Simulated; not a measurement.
Input (wB97M-V/def2-TZVPD):

Input:
```yaml
crystal:
  periodic: [false, false, false]
  atoms:
    - {symbol: O, position_ang: [-0.00000000, -0.00000000, -1.57305499]}
    - {symbol: Sn, position_ang: [0.00000000, 0.00000000, 0.30243482]}
    - {symbol: H, position_ang: [-0.00000000, -0.00000000, -2.53730097]}
basis:
  gaussian:
    orbitals: def2-TZVPD
hamiltonian:
  xc: {name: wB97M-V}
total_charge: 1
magnetization: {spin_polarized: true, initial_magnetization: 2}
```

Output:

```
WARN dft: RAYON_NUM_THREADS=1 ignored (pool sized by the plan → 1); use --threads N
Functional definition: wB97M-V
integrals: 0.04 GiB planned
677 factors; their error is unknown
integrals: 0.07 GiB planned
207 factors; integrals over basis functions are off by at most 2.7e-5 eV
mean field: 0.56 GiB planned
mean field evaluation 1: about -7863.6913 eV, gradient 7.4e1 eV
mean field evaluation 2: about -7741.1277 eV, gradient 1.4e2 eV
mean field evaluation 4: about -7881.4617 eV, gradient 9.5e0 eV
mean field evaluation 8: about -7881.9284 eV, gradient 6.0e-2 eV
mean field evaluation 16: about -7881.9736 eV, gradient 5.4e-4 eV
mean field evaluation 32: about -7881.9942 eV, gradient 7.1e-1 eV
mean field -7882.08854281 eV, -289.6614112766 hartree, gradient 4.2e-6 eV, S^2 2.006552; 3 other end points of the search recorded, 0 dependent functions left out
reference -7882.08858629 eV, -289.6614128747 hartree; 16, 14 occupied and 89, 91 virtual orbitals, 677 factors
Total energy: -7882.08858629 eV, -289.6614128747 hartree
```
